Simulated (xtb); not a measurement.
Intended: C4H11O2 (SMILES COCC[OH+]C), charge +1, singlet, geometry from GFN2-xTB, atoms displaced at random by about 0.06 Å a coordinate, GFN2-xTB (xtb 6.7.1).

xtb was given this input:
```
$ xtb mol.xyz --gfn 2 --chrg 1 --uhf 0 --hess --json

# file mol.xyz
17

C     -2.12618998    -0.97665679    -0.22072052
O     -0.98542442    -0.60975708     0.60808267
C     -0.74075288     0.78075233     0.43232072
C      0.27731303     1.01993357    -0.58971438
O      1.68515528     0.73657586    -0.14658644
C      1.91509123    -0.73973680     0.04402534
H     -3.06441577    -0.55562361     0.14063185
H     -2.26030687    -2.18449040     0.15834709
H     -2.00941212    -0.94893823    -1.28022023
H     -0.30973919     1.12766459     1.38534804
H     -1.67972362     1.36686018     0.16651942
H      0.39426459     2.14089098    -0.97413338
H      0.19374065     0.41903782    -1.59659709
H      2.42751566     1.11137248    -0.64910270
H      2.72943621    -0.64971408     0.60232979
H      1.06387313    -1.10240638     0.70889106
H      1.97959020    -1.27372331    -0.91096858
```

What the program printed (banner, timings and long lists left out):

```
   ID    Z sym.   atoms
    1    6 C      1, 3, 4, 6
    2    8 O      2, 5
    3    1 H      7-17

           -------------------------------------------------
          |                Calculation Setup                |
           -------------------------------------------------

           -------------------------------------------------
          |                 G F N 2 - x T B                 |
           -------------------------------------------------

          ...................................................
          :                      SETUP                      :
          :.................................................:
          :  # basis functions                  35          :
          :  # atomic orbitals                  35          :
          :  # shells                           23          :
          :  # electrons                        38          :
          :  max. iterations                   250          :
          :  Hamiltonian                  GFN2-xTB          :
          :  restarted?                      false          :
          :  GBSA solvation                  false          :
          :  PC potential                    false          :
          :  electronic temp.          300.0000000     K    :
          :  accuracy                    1.0000000          :
          :  -> integral cutoff          0.2500000E+02      :
          :  -> integral neglect         0.1000000E-07      :
          :  -> SCF convergence          0.1000000E-05 Eh   :
          :  -> wf. convergence          0.1000000E-03 e    :
          :  Broyden damping             0.4000000          :
          :  net charge                          1          :
          :  unpaired electrons                  0          :
          ...................................................

 iter      E             dE          RMSdq      gap      omega  full diag
   1    -21.9339165 -0.219339E+02  0.437E+00    8.32       0.0  T
   2    -21.9660660 -0.321495E-01  0.261E+00    6.73       1.0  T
   3    -21.9682142 -0.214820E-02  0.822E-01    5.93       1.0  T
   4    -21.9688220 -0.607818E-03  0.174E-01    5.83       1.0  T
   5    -21.9689211 -0.991516E-04  0.743E-02    5.97       1.0  T
   6    -21.9689257 -0.461262E-05  0.201E-02    5.99       1.2  T
   7    -21.9689265 -0.795435E-06  0.610E-03    5.99       4.0  T
   8    -21.9689266 -0.469167E-07  0.215E-03    5.99      11.3  T
[...]
         :: total energy             -21.767415586761 Eh    ::
[...]
       3    263.21    -0.48908 ( 99.87%)    -0.56442 (  0.13%)    -0.48918
   ------------------------------------------------------------------------

   temp. (K)  partition function   enthalpy   heat capacity  entropy
                                   cal/mol     cal/K/mol   cal/K/mol   J/K/mol
 298.15  VIB   8.38                 2191.112     18.194     11.574
         ROT  0.179E+06              888.752      2.981     27.022
         INT  0.150E+07             3079.864     21.174     38.595
         TR   0.842E+27             1481.254      4.968     39.423
         TOT                        4561.1184    26.1426    78.0187   326.4301

       T/K    H(0)-H(T)+PV         H(T)/Eh          T*S/Eh         G(T)/Eh
   ------------------------------------------------------------------------
    298.15    0.726860E-02    0.149226E+00    0.370692E-01    0.112157E+00
   ------------------------------------------------------------------------

         :::::::::::::::::::::::::::::::::::::::::::::::::::::
         ::                  THERMODYNAMIC                  ::
         :::::::::::::::::::::::::::::::::::::::::::::::::::::
         :: total free energy         -21.655258779133 Eh   ::
         ::.................................................::
         :: total energy              -21.767415586799 Eh   ::
         :: zero point energy           0.141957385937 Eh   ::
         :: G(RRHO) w/o ZPVE           -0.029800578271 Eh   ::
         :: G(RRHO) contrib.            0.112156807666 Eh   ::
         :::::::::::::::::::::::::::::::::::::::::::::::::::::
imag cut-off (cm-1) :    5.00
 found            2  significant imaginary frequencies
 writing imag mode distorted coords to xtbhess.xyz
 for further optimization.

           -------------------------------------------------
          | TOTAL ENERGY              -21.767415586799 Eh   |
          | TOTAL ENTHALPY            -21.618189596065 Eh   |
          | TOTAL FREE ENERGY         -21.655258779133 Eh   |
          | GRADIENT NORM               0.222086883983 Eh/α |
          | HOMO-LUMO GAP               5.989145569543 eV   |
           -------------------------------------------------
########################################################################
[WARNING] Runtime exception occurred
-1- hessian_numhess: Hessian on incompletely optimized geometry!
########################################################################

normal termination of xtb
```

Problem. Find the mistake and give the fix.

Solution. --hess was run on a geometry that wasn't optimised. The run ends without an error, but with the wrong result: -21.76742 Eh against -21.81899 Eh for the correct input (32.36 kcal/mol). Signs: gap 5.99 eV in place of 6.95 eV; gradient norm 0.222 Eh/bohr in place of 0.001 Eh/bohr. Mend: use --ohess.
```diff
-$ xtb mol.xyz --gfn 2 --chrg 1 --uhf 0 --hess --json
+$ xtb mol.xyz --gfn 2 --chrg 1 --uhf 0 --ohess --json
```
